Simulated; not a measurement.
Isolated molecules relaxed with PBE0-D4/def2-TZVP; ΔE leaves out vibrations. CCSD(T)/CBS adds triple-zeta CCSD(T) − MP2 to the extrapolated MP2 energy (def2 sets, frozen cores). Elements past krypton have def2 core potentials. For Cd outer-core shells are correlated without core-valence functions, which leaves a few kJ/mol of doubt a bond. One conformer a species, not always the lowest.

Reaction (cleavage of the Si–Si bond): `FC[SiH]([SiH3])[SiH3]` + `[OH][Cd][OH]` → `[OH][Cd][O][SiH3]` + `FC[SiH2][SiH3]`

| level | ΔE (kJ/mol) |
| --- | --- |
| CCSD/def2-TZVPP | -108.2 |
| CCSD/CBS(def2) | -103.4 |

Problem. What does CCSD(T)/CBS give? (An estimate is asked.)

Solution. The calculation gave: -98.6 kJ/mol. The listed levels differ from it by -9.6, -4.8 kJ/mol.

Largest T1 diagnostic among the species: 0.017.

The D4 term adds +5.5 kJ/mol with B3LYP and +3.4 kJ/mol with PBE0; it sums over pairs of atoms, weighted by their polarisabilities, and B3LYP, whose exchange is more repulsive, gets the larger term. In def2-TZVPP, CCSD(T) changes the Hartree–Fock value by +34.4 kJ/mol (the triples alone add +4.8 kJ/mol) and MP2 changes it by +29.2 kJ/mol.

B3LYP here is the variant with VWN-RPA as its local correlation; programs differ in this.

CCSD(T)/CBS has its own doubt, a few kJ/mol and more with outer-core shells, so smaller differences from it don't rank the levels.

Wall times of runs on species here (5 to 14 atoms): PBE0-D4/def2-TZVPP single point (4 runs), 0.5 to 2.4 s each on 2 to 4 threads, plus one NVIDIA H100 GPU for one of the runs; PBE0-D4/def2-TZVP vibrational analysis (2 runs), 11 to 90 s each on 4 threads. They ran on various AMD EPYC and Arm Neoverse processors. The hosts and some GPUs were shared, so the times are rough. The program was a development build.
